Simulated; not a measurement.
Reactions of C₂H₉AsSi, SMILES `CC([SiH3])[AsH2]`.

Gas-phase electronic energies from the program, PBE0-D4/def2-TZVP geometries. CCSD(T)/CBS is the MP2 limit (def2-TZVPP, def2-QZVPP) plus CCSD(T) − MP2 in def2-TZVPP, frozen cores. This one scheme is used for every species. DFT in def2-TZVPP. Triplets are unrestricted, without spin–orbit coupling. For As, Ge, Se outer-core shells are correlated without core-valence functions, which leaves a few kJ/mol of doubt a bond. Scalar relativity is left out up to krypton. One conformer a species, not always the lowest.

| reaction | PBE0-D4 (eV) | ωB97X-V (eV) | PBE-D4 (eV) | CCSD(T)/CBS(def2) (eV) |
| --- | --- | --- | --- | --- |
| `CC([SiH3])[AsH2]` + H₂ → `[SiH3]C[AsH2]` + CH₄ | -0.82 | -0.82 | -0.79 | -0.79 |
| `CC([SiH3])[AsH2]` + `CNC` → `CNC[AsH2]` + `CC[SiH3]` | 0.02 | 0.02 | 0.02 | 0.05 |
| `CC([SiH3])[AsH2]` + `BO` → `BOC(C)[SiH3]` + `[AsH3]` | 0.60 | 0.54 | 0.56 | 0.65 |
| `CC([SiH3])[AsH2]` → `C[As](C)[SiH3]` | -0.57 | -0.51 | -0.59 | -0.52 |
| `CC([SiH3])[AsH2]` + `C[SeH]` → `C[Se][AsH2]` + `CC[SiH3]` | -0.70 | -0.65 | -0.71 | -0.62 |
| `CC([SiH3])[AsH2]` + `S[S][GeH3]` → `[GeH3][S]S[AsH2]` + `CC[SiH3]` | -0.59 | -0.52 | -0.62 | -0.50 |
| `CC([SiH3])[AsH2]` → `C[AsH]C[SiH3]` | -0.23 | -0.24 | -0.23 | -0.24 |
| `CC([SiH3])[AsH2]` + `C[O][GeH]([OH])[F]` → `C[O][GeH]([F])[O]C` + `[SiH3]C[AsH2]` | 0.49 | 0.45 | 0.48 | 0.52 |
| `CC([SiH3])[AsH2]` → `[SiH3]C[AsH2]` + `[CH2]` (triplet) | 4.38 | 4.51 | 4.47 | 4.43 |
| `CC([SiH3])[AsH2]` + `CN[SiH3]` → `CN([SiH3])[AsH2]` + `CC[SiH3]` | 0.04 | 0.01 | 0.03 | 0.05 |

Largest T1 diagnostic: 0.014, for `BO`.

Wall-clock times of runs on species here (2 to 14 atoms): PBE-D4/def2-TZVPP single point (21 runs), 0.1 to 10 s each on 2 to 4 threads, plus one NVIDIA H100 GPU for one of the runs; PBE0-D4/def2-TZVP vibrational analysis (16 runs), 0.15 s to 4.2 min each on 2 to 4 threads. They ran on various AMD EPYC, Arm Neoverse and Intel Xeon processors (where recorded). Some hosts and some GPUs were shared with other jobs. The program was a development build.
